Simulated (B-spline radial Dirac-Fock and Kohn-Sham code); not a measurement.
**Core and valence levels of At⁵⁺**

System: At⁵⁺, configuration [Xe] 4f14 5d10 6s2; nuclear rms radius 5.5391 fm (A = 210).

Input file task.json (cfg lists n, l and occupation; rrms is the nuclear radius in fm):

```json
{"items": [{
  "Z": 85,
  "q": 5,
  "cfg": [[1, 0, 2], [2, 0, 2], [2, 1, 6], [3, 0, 2], [3, 1, 6], [3, 2, 10], [4, 0, 2], [4, 1, 6], [4, 2, 10], [4, 3, 14], [5, 0, 2], [5, 1, 6], [5, 2, 10], [6, 0, 2]],
  "A": 210,
  "rrms": 5.5391,
  "do": ["binding"]
}]}
```

Command: `python xray_run.py task.json out`

These are calculated numbers from a B-spline atomic structure program; the model is multi-electron Dirac-Fock with separately optimised hole states, Breit and Lamb-shift corrections added in first order. Correlation and solid-state effects are left out. Energies are counted from the vacuum level.

All terms are in eV, carry their sign (relaxation lowers the binding energy) and add up to the binding energy; ⟨r⟩ is the mean radius of the orbital in the initial state.

```
subshell  −ε (Koopmans)  relaxation    Gaunt  retardation  self-energy  vacuum polarisation  binding energy  ⟨r⟩ (bohr)
       K        96440.4      -95.76  -403.29        38.25      -249.51                55.87         95786.0       0.015
      L1        17684.5      -56.62   -46.92         3.51       -38.73                 8.25         17554.0       0.064
      L2        16978.3      -61.90   -79.94         8.09        -2.01                 0.69         16843.2       0.052
      L3        14374.6      -57.18   -52.54        11.96        -3.34                -0.27         14273.2       0.061
      M1         4431.9      -30.91    -8.86         0.62        -9.04                 1.90          4385.6       0.165
      M2         4113.8      -32.30   -15.37         1.31        -0.67                 0.17          4067.0       0.156
      M3         3519.8      -29.70    -9.67         2.34        -0.85                -0.08          3481.9       0.173
      M4         3007.9      -33.07    -6.78         0.64         0.62                -0.09          2969.2       0.150
      M5         2884.1      -32.18    -4.67         0.70         0.30                -0.09          2848.2       0.155
      N1         1127.3      -12.50    -1.88         0.13        -2.31                 0.49          1111.3       0.363
      N2          986.8      -12.55    -3.37         0.28        -0.12                 0.04           971.1       0.363
      N3          836.5      -11.14    -1.89         0.53        -0.16                -0.03           823.8       0.397
      N4          608.8      -11.18    -0.97         0.08         0.18                -0.03           596.9       0.399
      N5          580.5      -10.74    -0.49         0.09         0.11                -0.03           569.4       0.410
      N6          282.1      -11.03     0.21        -0.08         0.15                -0.02           271.3       0.414
      N7          275.4      -10.80     0.41        -0.07         0.12                -0.02           265.0       0.419
      O1          267.4       -3.07    -0.34         0.02        -0.49                 0.10           263.7       0.796
      O2          214.9       -2.82    -0.59         0.04         0.00                 0.00           211.5       0.842
      O3          184.2       -2.29    -0.29         0.09        -0.01                -0.01           181.7       0.922
      O4          106.2       -1.71    -0.06         0.00         0.05                -0.01           104.5       1.078
      O5          102.0       -1.56     0.01         0.00         0.04                -0.01           100.5       1.112
      P1          72.27       -0.30    -0.06         0.00        -0.09                 0.02           71.84       1.804
```

For the deepest level, K (1s), the Breit terms make up -0.381 % of the binding energy, QED -0.202 % and orbital relaxation -0.100 %.

Spin-orbit splittings: 2p 2570.0 eV, 3p 585.1 eV, 3d 121.1 eV, 4p 147.2 eV, 4d 27.44 eV, 4f 6.26 eV, 5p 29.79 eV, 5d 3.97 eV.

Going to the tabulated ground configuration of the next ion removes an electron from P1 (6s), computed at 71.84 eV. NIST lists 72 ± 2 eV as the ionisation energy of this species (theoretical), +0.16 eV from the computed value, within the stated uncertainty.
